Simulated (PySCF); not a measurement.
Here is a job for PySCF.
```python
from pyscf import gto, scf, dft

mol = gto.M(
    atom='''
O     0.716554    1.189827   -0.842970
Si   -0.000000   -0.000000    0.000000
O    -1.028142    0.716783    1.033867
O    -0.687388   -0.991725   -1.087987
O     0.998976   -0.914885    0.897089
H     1.010098    1.964883   -0.373784
H    -1.399381    0.195350    1.739066
H    -1.158788   -0.605338   -1.819767
H     1.548071   -1.554894    0.454486
''',
    basis='cc-pvdz',
    charge=0,
    spin=0,
    verbose=4,
)

mf = dft.RKS(mol)
mf.xc = 'tpss'
mf = mf.density_fit(auxbasis='def2-universal-jkfit')
mf.kernel()
```

Problem. What does this run give for the HOMO-LUMO gap, number of basis functions, nuclear repulsion energy, total energy, HOMO energy?

Solution. 
| Property | Value |
|---|---|
| HOMO-LUMO gap | 7.43 eV |
| number of basis functions | 94 |
| nuclear repulsion energy | 270.7934 Eh |
| total energy | -16136.8921 eV |
| HOMO energy | -6.95 eV |

Problem. Roughly what does it cost on one core?

Solution. very roughly 19 core-seconds.
